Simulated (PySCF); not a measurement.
Work out the structure from these simulated measurements.

Formula: C4H7ClO2Si.

| Quantity | Value |
| --- | --- |
| NMR, other nuclei | isotropic shieldings of nuclei other than C and H, by class: -213 (1 O), 140 (1 O), 411 (1 Si), 456 (1 Cl) ppm [GIAO PBE0/pcSseg-1] |
| 1H NMR | chemical shifts (computed TMS as zero) by class: 5.73 (1 H), 5.03 (3 H), 4.07 (3 H) ppm [GIAO PBE0/pcSseg-1] |
| UV, first state | lowest singlet excitation: 4.54 eV (273 nm, f = 0.000) [TDDFT wB97X-D/def2-SVPD] |
| UV, strongest line | among the 8 lowest singlet transitions: S2 at 5.10 eV (243 nm, f = 0.438) [TDDFT wB97X-D/def2-SVPD] |
| 13C NMR | chemical shifts (computed TMS as zero) by class: 186.5 (1 C), 171.0 (1 C), 109.2 (1 C), 66.1 (1 C) ppm [GIAO PBE0/pcSseg-1] |
| Rotational structure | rotational constants A, B, C: 2.094, 0.792, 0.581 GHz [GFN2-xTB] |
| Polarisability | 103.5 au [wB97X-D/def2-SVPD] |

The electronic properties come from PySCF, for the isolated species, density fitting. Levels stand in brackets. The structure is a single GFN2-xTB conformer in the gas phase; no vibrational or solvent corrections. GFN2-xTB frequencies show an imaginary mode (72i cm⁻¹), so this geometry is no minimum at that level. NMR classes are plain means over equivalent atoms (diastereotopic ones count apart unless rotation or inversion swaps them), as if these changed places fast.

Problem. What is the compound? Reason from the data.

Solution. Numbering: `[CH3:1][O:2]/[C:3]([SiH3:4])=[CH:5]\[C:6](=[O:7])[Cl:8]`. Its formula, C4H7ClO2Si, gives 2 degrees of unsaturation: 0 rings and 2 π bonds in the structure found. 4 carbons fall into 4 classes; from least to most shielded: vinylic carbon bearing oxygen [C3] (186.5 ppm), acyl halide carbon [C6] (171.0 ppm), alkene CH carbon [C5] (109.2 ppm), methoxy carbon [C1] (66.1 ppm). Hydrogen classes from least to most shielded: 1 H on an alkene CH carbon, C5 (5.73 ppm), 3 H on a methoxy carbon, C1 (5.03 ppm, a mean of values up to 2.5 ppm apart in this geometry), 3 H on an SiH3 silicon, Si4 (4.07 ppm). The other shieldings belong to: -213 ppm, carbonyl oxygen [O7]; 140 ppm, ether oxygen [O2]; 411 ppm, SiH3 silicon [Si4]; 456 ppm, chlorine bonded to C [Cl8]. S1 is mainly HOMO−1→LUMO (weight 0.91); the largest Löwdin shares of the orbital it empties are 0.48 on the carbonyl oxygen, 0.31 on the chlorine bonded to C, 0.05 on the acyl halide carbon and 0.05 on the alkene CH carbon, of the orbital it fills 0.23 on the vinylic carbon bearing oxygen, 0.22 on the acyl halide carbon, 0.17 on the carbonyl oxygen and 0.12 on the alkene CH carbon. By its constants the optimised geometry is an asymmetric top. Structure: `CO/C([SiH3])=C\C(=O)Cl`. Computed isomers that give other values at the same levels: `O=C=C(Cl)CCO[SiH3]` (13C chemical shifts (computed TMS as zero) by class: 212.9 (1 C), 66.3 (1 C), 63.4 (1 C), 38.0 (1 C) ppm); `O=CCC(=O)[SiH2]CCl` (13C chemical shifts (computed TMS as zero) by class: 240.7 (1 C), 212.1 (1 C), 69.1 (1 C), 31.3 (1 C) ppm); `O=COC/C=C\[SiH2]Cl` (rotational constant A: 2.468 GHz; this holds for the one conformer computed). The assignments are read from this structure; whether some other isomer fits the data as well wasn't checked.

The values belong to the conformer `[CH3:1][O:2]/[C:3]([SiH3:4])=[CH:5]\[C:6](=[O:7])[Cl:8]`: C1–O2–C3–Si4 179°, C3–C5–C6–O7 -1°.

Cost: 5 timed runs behind this (inputs of 15 atoms) took 27 to 96 s of wall time each (median 54 s), on one thread of various AMD EPYC, Arm Neoverse and Intel Xeon processors (where recorded). For example: PBE0/pcSseg-1 NMR shielding (3 runs), 27 to 55 s each; TDDFT wB97X-D/def2-SVPD, 54 s. This isn't a like-for-like benchmark. Some hosts were shared, so the times are rough.
